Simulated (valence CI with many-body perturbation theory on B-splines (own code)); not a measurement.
Values are calculated unless marked as measured or tabulated.
## Ds94+: what each term of the Hamiltonian does

Method: configuration interaction combined with many-body perturbation theory (CI+MBPT): six valence electrons over a frozen Dirac-Fock core [Ne], radial functions for each j: 9 s, 9 p, 8 d, 6 f, 3 g, 1 h, with the one-electron correlation potential Σ1, the two-electron term Σ2, the three-electron term Σ3, Breit, model QED; selected CI, second order for the rest, scaled by the run's own slope (own B-spline code, finite nucleus).

The last digits are not significant, and no measured levels were compared; by estimate large intervals hold to a few tenths of a per cent, small ones and those within an open d or f shell to about a per cent. Among the levels kept, up to 1600 cm⁻¹ of a level comes from second order outside the variational space, and about a tenth of that is noise between levels of different J, which matters for small intervals.

Each rung adds one term. CI alone is the Dirac-Coulomb CI over the frozen core; QED comes last and gives the full result, which names the levels. Energies are above (3s^2 3p1/2^2 3p3/2^2) J=2 on the same rung, in Ry.

Levels are named by their leading jj configuration (3d3/2^4 stands for four electrons in 3d with j = 3/2), which in mixed levels can hold well under half, so a name can repeat and another be missing.

```tsv
Level	CI alone	Σ1	Σ2	Σ3	Breit	QED	Full
(3s^2 3p1/2^2 3p3/2^2) J=0	2.31	0.000	-0.003	-0.005	+0.162	-0.001	2.46
(3s^2 3p1/2^2 3p3/2 3d3/2) J=2	29.63	-0.030	-0.038	-0.038	+0.044	-0.429	29.14
(3s^2 3p1/2^2 3p3/2 3d3/2) J=3	30.83	-0.030	-0.038	-0.041	-0.094	-0.428	30.19
(3s^2 3p1/2^2 3p3/2 3d3/2) J=1	30.74	-0.030	-0.041	-0.040	+0.084	-0.430	30.28
(3s^2 3p1/2^2 3p3/2 3d3/2) J=0	30.63	-0.030	-0.033	-0.037	+0.252	-0.429	30.35
(3s^2 3p1/2^2 3d3/2^2) J=2	60.54	-0.061	-0.074	-0.081	+0.100	-0.858	59.57
(3s^2 3p1/2^2 3d3/2^2) J=0	63.51	-0.060	-0.068	-0.086	+0.399	-0.856	62.84
(3s^2 3p1/2^2 3p3/2 3d5/2) J=4	67.14	+0.001	-0.029	-0.044	-0.764	-0.351	65.95
(3s^2 3p1/2^2 3p3/2 3d5/2) J=2	68.25	+0.001	-0.044	-0.050	-0.644	-0.352	67.16
(3s^2 3p1/2^2 3p3/2 3d5/2) J=3	70.37	+0.001	-0.061	-0.066	-0.710	-0.352	69.18
(3s^2 3p1/2^2 3p3/2 3d5/2) J=1	71.66	+0.001	-0.052	-0.070	-0.496	-0.353	70.69
(3s^2 3p1/2^2 3d3/2 3d5/2) J=3	98.78	-0.030	-0.084	-0.093	-0.637	-0.781	97.16
(3s^2 3p1/2^2 3d3/2 3d5/2) J=2	100.05	-0.030	-0.084	-0.095	-0.588	-0.781	98.47
(3s^2 3p1/2^2 3d3/2 3d5/2) J=4	100.70	-0.029	-0.080	-0.100	-0.875	-0.781	98.83
(3s^2 3p1/2^2 3d3/2 3d5/2) J=1	100.61	-0.029	-0.086	-0.096	-0.336	-0.781	99.28
(3s^2 3p1/2^2 3d5/2^2) J=4	138.04	+0.002	-0.092	-0.107	-1.425	-0.704	135.72
(3s^2 3p1/2^2 3d5/2^2) J=2	139.10	+0.002	-0.092	-0.108	-1.194	-0.704	137.00
(3s^2 3p1/2^2 3d5/2^2) J=0	141.92	+0.002	-0.080	-0.110	-0.879	-0.704	140.15
(3s^2 3p1/2 3p3/2^3) J=1	197.91	+0.052	+0.054	-0.010	-2.091	-0.024	195.89
```

The middle columns are the shifts that each term adds.

Task: How does the ionisation energy move along the ladder, and which term matters most?

Result: CI alone 15288, + Σ1 15289, + Σ2 15289, + Σ3 15288, + Breit 15270, + QED 15265 eV. The largest step is Breit, -18 eV. NIST lists 15300 ± 400 eV (theoretical).

Run time: the calculation behind this took 6.9 min on one thread of Intel Xeon at 2.3 GHz. The host was shared with other jobs, which can slow a run.
